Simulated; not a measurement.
Consider the cleavage of the Si–B bond: `B[SiH](C)S` + H₂S → `C[SiH](S)S` + BH₃.

Isolated molecules relaxed with PBE0-D4/def2-TZVP; ΔE leaves out vibrations. CBS: MP2 limit from def2 TZ/QZ plus the TZ coupled-cluster correction, frozen cores. This one scheme is used for every species. DFT in def2-TZVPP. Each species was taken in one conformer, which may not be the lowest.

```csv
level,ΔE (kcal/mol)
PBE0,-19.0
r2SCAN0,-20.6
CCSD/def2-TZVPP,-19.5
CCSD(T)/def2-TZVPP,-19.8
```

Problem. What does CCSD(T)/CBS give? (Best estimate.)

Solution. The program gave: -20.5 kcal/mol. The listed levels differ from it by 1.5, -0.1, 1.0, 0.7 kcal/mol.

Problem. What do rigid-rotor, harmonic-oscillator terms from PBE0-D4/def2-TZVP frequencies (298.15 K, 1 bar) make of the CCSD(T)/CBS value? (Best estimate.)

Solution. Computed: ΔZPE = +0.8 kcal/mol, ΔH = -19.9 kcal/mol, ΔS = -20 J/(mol·K), ΔG = -18.5 kcal/mol.

Largest T1 diagnostic among the species: 0.011.

At CCSD(T), def2-SVP lies +2.5 kcal/mol from the extrapolated value and def2-TZVPP +0.7 kcal/mol. The D4 term adds −1.1 kcal/mol with B3LYP and −0.6 kcal/mol with PBE0; it sums over pairs of atoms, weighted by their polarisabilities, and B3LYP, whose exchange is more repulsive, gets the larger term. Leaving LDA and LC-ωPBE aside and taking each functional with its dispersion term where it has one, the values, not all of them listed here, spread over 2.7 kcal/mol, from BHLYP-D4 to PBE-D4.

B3LYP here is the variant with VWN-RPA as its local correlation; programs differ in this.

CCSD(T)/CBS has its own doubt, a few kJ/mol and more with outer-core shells, so smaller differences from it don't rank the levels.

Wall times of runs on species here (3 to 11 atoms): CCSD(T)/def2-SVP single point (4 runs), 0.15 to 7.5 s each; PBE0-D4/def2-TZVPP single point (4 runs), 0.25 to 8.5 s each; PBE0-D4/def2-TZVP relaxation (4 runs), 0.6 s to 1.8 min each; CCSD(T)/def2-TZVPP single point (4 runs), 0.3 s to 13 min each. They ran on 2 threads of Arm Neoverse N1 or Arm Neoverse V1 (where recorded). Some hosts were shared, and the program was a development build.
